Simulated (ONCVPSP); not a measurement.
Hardness and transferability of assorted potentials

Generated with ld1.x 7.5 (TM, RRKJ, ultrasoft, PAW), atompaw 4.2 or ONCVPSP 4.0.1. The cutoff is in Ry: for ld1.x and atompaw files where the sum of valence levels is converged to 10 mRy in a Bessel basis, for ONCV files where the hardest occupied wave has 1 mHa per electron of residual kinetic energy. The error is the largest all-electron minus pseudo excitation energy over each file’s own test configurations (ionisations up to +4, promotions, holes and added fractions of an electron), all of which were solved. The labels leave out finer settings (local radius, basis sizes, second energies), which also bear on the numbers. Spin-polarised tests are not counted. The rows are a selection from randomly drawn settings: files with unsolved tests, undetermined cutoffs or missed reference levels are left out.

A true bound ghost makes a file unfit for plane-wave use even where its test errors are small: the radial tests pick states by their node count and pass the ghost by.

```csv
element,potential,cutoff (Ry),largest error (meV),bound ghosts
W,"ONCV, LDA (Perdew-Wang 92), scalar-relativistic, rc 1.50/2.00/2.60/2.80 (spdf), local smoothed, core correction yes, reference 5s2 5p6 5d4 6s1.75 6p0.25, qcut 7.4/8.7/6.5/3.7, projectors 2/2/2/2",45,-4.7,none
U,"ONCV, revPBE, scalar-relativistic, rc 2.15/1.95/3.95/1.85 (spdf), local f, core correction yes, reference 5f2 6s2 6p6 6d2 7s2, qcut 5.8/5.1/3.6/10.2, projectors 2/2/1/0",73,-101,s
No,"ONCV, PBE, scalar-relativistic, rc 2.25/1.65/2.15/1.25 (spdf), local smoothed, core correction yes, reference 5f14 6s2 6p6 7s1, qcut 5.8/4.3/4.9/15.7, projectors 2/1/1/1",168,+66,"s, p, d"
```

(1) Fill in the row for Sr: ONCV, PBE, scalar-relativistic, rc 2.05/2.05/1.80 (spd), local smoothed, core correction yes, reference 4s2 4p6 5s2, qcut 4.4/7.3/4.2, projectors 2/3/2.

(2) Fill in the row for Md: ONCV, LDA (Perdew-Zunger), scalar-relativistic, rc 1.80/2.10/0.75/0.95 (spdf), local smoothed, core correction yes, reference 5d10 5f13 6s2 6p6 7s2, qcut 6.1/5.4/11/12.3, projectors 2/3/2/1.

(3) Fill in the row for Cd: ONCV, PBEsol, scalar-relativistic, rc 1.65/0.95/1.25 (spd), local smoothed, core correction yes, reference 4s2 4p6 4d10 5s1, qcut 9.1/6.9/6.5, projectors 2/2/1.

## Answers

(1) cutoff 25 Ry, largest error -4.3 meV, bound ghosts: none.

(2) cutoff 470 Ry, largest error +59 meV, bound ghosts: s, p.

(3) cutoff 534 Ry, largest error -7.7 meV, bound ghosts: none.

Cost: 6 timed runs behind this took 3.6 to 5.6 s of wall time each (median 5.2 s), on one thread (processor not recorded).
